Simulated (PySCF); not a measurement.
## An excited-state table with gaps

C4H10BNO.
SMILES: `C=C(C)COBN`

Theory: TDDFT B3LYP/def2-SVPD, vertical, gas phase, core orbitals frozen in the response in PySCF 2.14.0, density-fitted response routines. Isolated species at its PBE0-D3(BJ)/def2-SVP geometry (one conformer only). Torsions of this conformer, `[CH2:1]=[C:2]([CH3:3])[CH2:4][O:5][BH:6][NH2:7]`: C1–C2–C4–O5 -131°, C2–C4–O5–B6 -173°, C4–O5–B6–N7 0°, H–N7–B6–O5 180°, H–N7–B6–O5 -2°.

Orbital energies (eV): HOMO-3 -8.99, HOMO-2 -8.64, HOMO-1 -7.68, HOMO -7.07, LUMO -0.08, LUMO+1 0.18, LUMO+2 0.78.

Lowest singlets, with some entries withheld (?).

```json
{"state": "S1", "λ (nm)": "192.8", "f": "0.024", "main configurations (H = HOMO, L = LUMO)": "H→L+1 (46%), H→L (45%)"}
{"state": "S2", "λ (nm)": "185.1", "f": "0.031", "main configurations (H = HOMO, L = LUMO)": "H-1→L (82%), H-1→L+1 (12%)"}
{"state": "S3", "λ (nm)": "179.5", "f": "0.067", "main configurations (H = HOMO, L = LUMO)": "H-1→L+1 (52%), H→L (20%), H→L+1 (16%)"}
{"state": "S4", "λ (nm)": "?", "f": "0.058", "main configurations (H = HOMO, L = LUMO)": "H→L+2 (64%), H→L (11%), H-1→L+1 (11%)"}
{"state": "S5", "λ (nm)": "?", "f": "0.142", "main configurations (H = HOMO, L = LUMO)": "H→L+2 (25%), H→L+1 (24%), H-1→L+1 (18%)"}
{"state": "S6", "λ (nm)": "?", "f": "0.107", "main configurations (H = HOMO, L = LUMO)": "H→L+3 (74%)"}
```

(1) Supply the missing values.

(2) What is the mean static polarisability from the same response equations?

(3) How far apart are S1 and S4, in eV and cm⁻¹?

## Answers

(1) 
- S4: λ = 176.4 nm
- S5: λ = 174.6 nm
- S6: λ = 170.3 nm

(2) 78.6 au (11.64 Å³), with principal values 62.5, 76.5 and 96.8 au.

(3) 7.029 − 6.430 = 0.599 eV, or about 4830 cm⁻¹.

The TDDFT B3LYP/def2-SVPD run behind this (17 atoms in its input) took 94 s of wall time on one thread (processor not recorded).
